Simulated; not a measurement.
Program: an electronic-structure code. Geometries: PBE0-D4/def2-TZVP. ΔE: electronic, gas phase. CBS: MP2 limit from def2 TZ/QZ plus the TZ coupled-cluster correction, frozen cores. This one scheme is used for every species. Functionals use def2-TZVPP. For Ge outer-core shells are correlated without core-valence functions, which leaves a few kJ/mol of doubt a bond. Scalar relativity is left out up to krypton. Each species was taken in one conformer, which may not be the lowest.

Reaction (cleavage of the Si–Al bond): `C[Si](C)(C)[AlH2]` + `[SiH3][NH][GeH3]` → `C[Si](C)(C)[N]([SiH3])[GeH3]` + `[AlH3]`

Q: Is it downhill or uphill in electronic energy at CCSD(T)/CBS, and by how much? (Best estimate.)

A: the program gave: Downhill: ΔE = -89.4 kJ/mol.

Q: What do these levels give: PBE-D4, revPBE-D4, r2SCAN-D4, B2PLYP, BHLYP, CAM-B3LYP, CCSD/def2-SVP, HF/def2-TZVPP, CCSD/def2-TZVPP, CCSD(T)/def2-TZVPP, MP2/def2-QZVPP, CCSD/CBS(def2)? (An estimate is asked.)

A: the program gave: PBE-D4 -67.1, revPBE-D4 -75.4, r2SCAN-D4 -82.1, B2PLYP -78.7, BHLYP -76.1, CAM-B3LYP -75.9, CCSD/def2-SVP -82.0, HF/def2-TZVPP -79.7, CCSD/def2-TZVPP -87.5, CCSD(T)/def2-TZVPP -89.4, MP2/def2-QZVPP -99.5, CCSD/CBS(def2) -87.5 kJ/mol.

Largest T1 diagnostic among the species: 0.011.

At CCSD(T), def2-SVP lies +5.4 kJ/mol from the extrapolated value and def2-TZVPP −0.1 kJ/mol. From BLYP to BHLYP (50 % exact exchange), in def2-TZVPP and without D4, ΔE moves by −21.3 kJ/mol. The D4 term adds −23.6 kJ/mol with B3LYP and −13.7 kJ/mol with PBE0; it sums over pairs of atoms, weighted by their polarisabilities, and B3LYP, whose exchange is more repulsive, gets the larger term.

B3LYP here is the variant with VWN-RPA as its local correlation; programs differ in this.

Wall-clock times of runs on species here (4 to 22 atoms): revPBE-D4/def2-TZVPP single point (4 runs), 0.35 to 3.7 s each on 2 to 4 threads, plus one NVIDIA H100 GPU for one of the runs; PBE0-D4/def2-TZVP vibrational analysis (3 runs), 6 s to 5.8 min each on 2 to 4 threads. They ran on AMD EPYC 7R13 or Arm Neoverse V2 (where recorded). Some hosts and some GPUs were shared, and the program was a development build.
